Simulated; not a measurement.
The gradient vanishes at this geometry of C2H9FSi2 (drawn as C[Si@H]([SiH3])CF) (point group C1).

```xyz
14

C     -1.1377     1.2263    -0.8752
Si    -0.4869    -0.1147     0.2677
Si     1.4701     0.5516     1.3740
C     -0.1372    -1.6715    -0.7710
F      0.4344    -2.6719     0.0094
H     -2.0412     0.8939    -1.3926
H     -0.3948     1.5006    -1.6278
H     -1.3887     2.1255    -0.3084
H     -1.5243    -0.4600     1.2818
H      1.9247    -0.4747     2.3480
H      1.2287     1.8254     2.1078
H      2.5623     0.7899     0.3891
H     -1.0599    -2.0701    -1.2076
H      0.5506    -1.4503    -1.5950
```
Charge 0, spin multiplicity 1.

Is this stationary point a minimum or a saddle point for PBE0/def2-TZVP, restricted? Give the evidence from the Hessian.

Minimum. Harmonic wavenumbers (cm⁻¹): 56, 88, 110, 143, 151, 174 (the lowest ones). Another start of this set ends 0.50 kcal/mol lower at this level (same bonds; that end against this one: another conformation, F–C–Si–Si torsions 179° against 53°; C1).
